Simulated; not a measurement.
# Pulling the pair apart

The pair of SiH3F (SMILES [SiH3]F, atoms 1–5) and CH3F (SMILES CF, atoms 6–10), both closed shells, in one local arrangement (a lower one may exist), relaxed at PBE0-D4/def2-TZVP:

Si1  (0.112, 0.046, -1.945)
F2  (-0.602, -1.091, -1.065)
H3  (1.550, 0.087, -1.600)
H4  (-0.551, 1.342, -1.684)
H5  (-0.061, -0.338, -3.368)
C6  (-0.117, -0.051, 1.977)
F7  (0.440, 0.797, 1.038)
H8  (0.673, -0.400, 2.646)
H9  (-0.575, -0.893, 1.459)
H10  (-0.870, 0.501, 2.544)
(Å)

CH3F is shifted rigidly along the line between the mean atom positions of the two fragments (negative: closer). Counterpoise interaction energies in kcal/mol. Computed with an electronic-structure code (basis: def2-TZVPPD); correlated methods freeze the cores. B3LYP uses VWN-RPA correlation.

```json
{"shift (Å)": "-0.31", "B3LYP-D4": "-1.58", "HF": "1.15", "PBE0-D4": "-1.58"}
{"shift (Å)": "-0.15", "B3LYP-D4": "-2.39", "HF": "-0.24", "PBE0-D4": "-2.33"}
{"shift (Å)": "0.00", "B3LYP-D4": "-2.61", "HF": "-0.91", "PBE0-D4": "-2.54"}
{"shift (Å)": "0.15", "B3LYP-D4": "-2.53", "HF": "-1.19", "PBE0-D4": "-2.48"}
{"shift (Å)": "0.37", "B3LYP-D4": "-2.18", "HF": "-1.24", "PBE0-D4": "-2.19"}
{"shift (Å)": "0.77", "B3LYP-D4": "-1.46", "HF": "-0.98", "PBE0-D4": "-1.53"}
{"shift (Å)": "1.55", "B3LYP-D4": "-0.62", "HF": "-0.50", "PBE0-D4": "-0.68"}
{"shift (Å)": "3.09", "B3LYP-D4": "-0.15", "HF": "-0.15", "PBE0-D4": "-0.16"}
```

(1) What does CCSD(T) give at these shifts? (To be estimated.)

The T1 diagnostic stays at or below 0.011.

Results:

(1) Computed: -1.28, -2.12, -2.37, -2.32, -2.02, -1.38, -0.61, -0.15 kcal/mol. For zero shift, CCSD(T) at an estimated basis limit (MP2 extrapolated from triple and quadruple zeta, plus CCSD(T) − MP2 in triple zeta) gives -2.63 kcal/mol. These are counterpoise interaction energies, counted from the two frozen fragments.

For scale, one of the runs: CCSD(T)/def2-TZVPPD, 267 basis functions, launched by `dft run in.yaml --threads 4 --pin off --events-out ev --progress --plain --max-ram 9574MiB`. Time: 47 s of wall clock on 4 CPU threads of an AMD EPYC 9R45; the host was shared. Peak host memory: 6.8 GiB.
